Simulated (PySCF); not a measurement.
Species: C5H5N3O.
Numbering: `[CH3:1][CH2:2][c:3]1[n:4][o:5][c:6]([C:7]#[N:8])[n:9]1` (hydrogens: H10, H11, H12 on C1; H13, H14 on C2)

Structure optimised with GFN2-xTB, isolated species.

Problem. What internal coordinates does the optimisation give?

Solution. 
```json
{"bond": "C1–C2", "length (bohr)": "2.877", "order": "single"}
{"bond": "C2–C3", "length (bohr)": "2.795", "order": "single"}
{"bond": "C3–N4", "length (bohr)": "2.470", "order": "aromatic"}
{"bond": "N4–O5", "length (bohr)": "2.549", "order": "aromatic"}
{"bond": "O5–C6", "length (bohr)": "2.539", "order": "aromatic"}
{"bond": "C6–C7", "length (bohr)": "2.668", "order": "single"}
{"bond": "C7≡N8", "length (bohr)": "2.161", "order": "triple"}
{"bond": "C6–N9", "length (bohr)": "2.459", "order": "aromatic"}
{"bond": "C3–N9", "length (bohr)": "2.578", "order": "aromatic"}
{"bond": "C1–H10, C1–H11, C1–H12", "length (bohr)": "2.053", "order": "single"}
{"bond": "C2–H13, C2–H14", "length (bohr)": "2.066", "order": "single"}
```

Bonds in one row agree within 0.02 bohr and their mean is given. Orders are formal, as drawn. A selection of angles:
```json
{"angle": "C2–C1–H10", "degrees": "110.1"}
{"angle": "H10–C1–H11", "degrees": "109.0"}
{"angle": "H11–C1–H12", "degrees": "108.0"}
{"angle": "C1–C2–C3", "degrees": "112.2"}
{"angle": "C1–C2–H13", "degrees": "110.9"}
{"angle": "C3–C2–H13", "degrees": "107.8"}
{"angle": "H13–C2–H14", "degrees": "106.9"}
{"angle": "C2–C3–N4", "degrees": "124.9"}
{"angle": "C2–C3–N9", "degrees": "122.8"}
{"angle": "N4–C3–N9", "degrees": "112.3"}
{"angle": "C3–N4–O5", "degrees": "106.0"}
{"angle": "N4–O5–C6", "degrees": "106.3"}
{"angle": "O5–C6–C7", "degrees": "120.9"}
{"angle": "O5–C6–N9", "degrees": "112.3"}
{"angle": "C7–C6–N9", "degrees": "126.8"}
{"angle": "C6–C7–N8", "degrees": "179.7"}
{"angle": "C3–N9–C6", "degrees": "103.1"}
```

Torsions: C1–C2–C3–N4 -3° (synperiplanar). The mirror-image conformer, all signs reversed, is as good.

N4 (pyridine-type nitrogen) is bent (angle 106.0°). Of the pairs four or more bonds apart, N4···H11 is among the closest relative to their van der Waals radii: 2.75 Å, 100 % of the sum of Bondi's values. The 9 heavy atoms lie in one plane (0.017 Å rms). N9 (pyridine-type nitrogen) is bent (angle 103.1°). The C–N distances run from 1.144 Å (C7≡N8, drawn triple) to 1.364 Å (C3–N9, aromatic), a spread of 0.220 Å. The 5-membered ring C3–N4–O5–C6–N9 has internal angles of 103.1° to 112.3°; it is planar, 0.00 Å rms from its mean plane, widest ring torsion 0°. The C–C distances run from 1.412 Å (C6–C7, drawn single) to 1.522 Å (C1–C2, drawn single), a spread of 0.110 Å.

Point group: near Cs, missed by 0.10 Å at most; the miss may be what the optimiser left on a soft mode. GFN2-xTB frequencies: not computed here. One conformer, not necessarily the lowest.

Time and hardware: the B3LYP/pcJ-1 indirect spin-spin coupling run behind this (14 atoms in its input) needed 76 s on one thread (processor not recorded).
